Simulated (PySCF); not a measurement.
GeHClBr2, SMILES [Cl][GeH]([Br])[Br]. Heavy atoms are numbered as in [GeH:1]([Cl:2])([Br:3])[Br:4]. Hydrogens are named by the atom that carries them.

The structure is a stationary point at B3LYP-D3(BJ)/def2-SVP.

Method: PBE/def2-TZVP run with PySCF.

ESP charges are fitted to the potential on shells at 1.4 to 2.0 van der Waals radii. Atomic charges (e), one atom of each kind:

| atom | IAO | meta-Löwdin | Mulliken | ESP fit |
|---|---|---|---|---|
| Ge1 (GeH) | 0.69 | 0.67 | 0.61 | -0.19 |
| Cl2 | -0.26 | -0.25 | -0.24 | -0.01 |
| Br3 | -0.19 | -0.20 | -0.22 | 0.01 |
| H on Ge1 | -0.05 | -0.02 | 0.08 | 0.17 |
